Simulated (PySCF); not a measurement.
C4H12Ge, charge -1, doublet, at the geometry of the source list (a state made from the parent by changing its charge; the spin is typed, not shown lowest) (in this run its highest filled SCF level lies above zero, so its values depend strongly on the basis, on diffuse functions most of all); BLYP/3-21G (PySCF).

A correct input:

PySCF was given this input:
```python
from pyscf import gto, scf, dft

mol = gto.M(
    atom='''
Ge    1.857200    0.923200   -0.020100
C     0.555500   -0.113300    1.045800
C    -0.777900   -0.439000    0.373200
C    -0.599600   -1.506800   -0.700600
C    -1.403400    0.815200   -0.224700
H     3.172100    0.948200    0.693700
H     2.126000    0.368600   -1.384400
H     1.447800    2.349300   -0.201800
H     0.366600    0.460600    1.957000
H     1.036100   -1.042300    1.361000
H    -1.456300   -0.835600    1.140900
H     0.122000   -1.172000   -1.443600
H    -1.544100   -1.706300   -1.201100
H    -0.239000   -2.436500   -0.263900
H    -0.827800    1.135400   -1.094300
H    -1.407900    1.623900    0.503500
H    -2.427300    0.627400   -0.540600
''',
    basis='3-21g',
    charge=-1,
    spin=1,
    verbose=5,
)

mf = dft.UKS(mol)
mf.xc = 'blyp'
mf.kernel()
```

It converges to -2225.50900 Eh.

Edit:
```diff
     charge=-1,
-    spin=1,
 )
```

Task: What does the program do after this edit?

Result: spin was left out for an open shell. The program stops before any SCF cycle: `RuntimeError: Electron number 69 and spin 0 are not consistent`.

Edit:
```diff
 mf = dft.UKS(mol)
-mf.xc = 'blyp'
+mf0 = mf
+mf = mf0.density_fit(auxbasis='def2-universal-jkfit')
+mf0.xc = 'blyp'
 mf.kernel()
```

Task: What happens when this is run?

Result: xc was set on the first object after density_fit() had made a second one. The run ends without an error, but with the wrong result: -2220.92769 Eh against -2225.50900 Eh for the correct input (4.58 Eh). Signs: functional in use LDA,VWN in place of blyp.

Edit:
```diff
 mf = dft.UKS(mol)
-mf.xc = 'blyp'
+mf.xc = 'byp'
 mf.kernel()
```

Task: Predict the outcome of the edited job.

Result: The functional is misspelt as byp. The program stops before any SCF cycle: `KeyError: "LibXCFunctional: name 'BYP' not found."`.

Edit:
```diff
     atom='''
-Ge    1.857200    0.923200   -0.020100
-C     0.555500   -0.113300    1.045800
-C    -0.777900   -0.439000    0.373200
-C    -0.599600   -1.506800   -0.700600
-C    -1.403400    0.815200   -0.224700
-H     3.172100    0.948200    0.693700
-H     2.126000    0.368600   -1.384400
-H     1.447800    2.349300   -0.201800
-H     0.366600    0.460600    1.957000
-H     1.036100   -1.042300    1.361000
-H    -1.456300   -0.835600    1.140900
-H     0.122000   -1.172000   -1.443600
-H    -1.544100   -1.706300   -1.201100
-H    -0.239000   -2.436500   -0.263900
-H    -0.827800    1.135400   -1.094300
-H    -1.407900    1.623900    0.503500
-H    -2.427300    0.627400   -0.540600
+Ge    3.50959936    1.74459516   -0.03798350
+C     1.04974286   -0.21410597    1.97627558
+C    -1.47001795   -0.82958977    0.70524579
+C    -1.13307978   -2.84743932   -1.32394212
+C    -2.65204164    1.54050474   -0.42462146
+H     5.99440024    1.79183831    1.31090301
+H     4.01755774    0.69655305   -2.61613685
+H     2.73594548    4.43953358   -0.38134673
+H     0.69277360    0.87040785    3.69819403
+H     1.95794524   -1.96966154    2.57191726
+H    -2.75200816   -1.57905515    2.15598854
+H     0.23054659   -2.21475902   -2.72800863
+H    -2.91792611   -3.22443969   -2.26975005
+H    -0.45164454   -4.60431770   -0.49869872
+H    -1.56431529    2.14559504   -2.06792730
+H    -2.66054541    3.06872625    0.95147710
+H    -4.58693222    1.18561417   -1.02158594
 ''',
```

Task: What happens when this is run?

Result: Coordinates in bohr were typed where the program reads ångström. The run doesn't converge: `SCF not converged.`.

Edit:
```diff
     atom='''
-Ge    1.857200    0.923200   -0.020100
-C     0.555500   -0.113300    1.045800
-C    -0.777900   -0.439000    0.373200
-C    -0.599600   -1.506800   -0.700600
-C    -1.403400    0.815200   -0.224700
-H     3.172100    0.948200    0.693700
-H     2.126000    0.368600   -1.384400
-H     1.447800    2.349300   -0.201800
-H     0.366600    0.460600    1.957000
-H     1.036100   -1.042300    1.361000
-H    -1.456300   -0.835600    1.140900
-H     0.122000   -1.172000   -1.443600
-H    -1.544100   -1.706300   -1.201100
-H    -0.239000   -2.436500   -0.263900
-H    -0.827800    1.135400   -1.094300
-H    -1.407900    1.623900    0.503500
-H    -2.427300    0.627400   -0.540600
+Ge    1.85720000    0.92320000   -0.02010000
+C     0.55550000   -0.11330000    1.04580000
+C    -0.77790000   -0.43900000    0.37320000
+C    -0.59960000   -1.50680000   -0.70060000
+C    -1.40340000    0.81520000   -0.22470000
+H     3.17210000    0.94820000    0.69370000
+H     2.12600000    0.36860000   -1.38440000
+H     1.44780000    2.34930000   -0.20180000
+H     0.36660000    0.46060000
+H     1.03610000   -1.04230000    1.36100000
+H    -1.45630000   -0.83560000    1.14090000
+H     0.12200000   -1.17200000   -1.44360000
+H    -1.54410000   -1.70630000   -1.20110000
+H    -0.23900000   -2.43650000   -0.26390000
+H    -0.82780000    1.13540000   -1.09430000
+H    -1.40790000    1.62390000    0.50350000
+H    -2.42730000    0.62740000   -0.54060000
 ''',
```

Task: Predict the outcome of the edited job.

Result: The z coordinate of atom 9 was lost. The program stops before any SCF cycle: `ValueError: Coordinates error in H     0.36660000    0.46060000`.
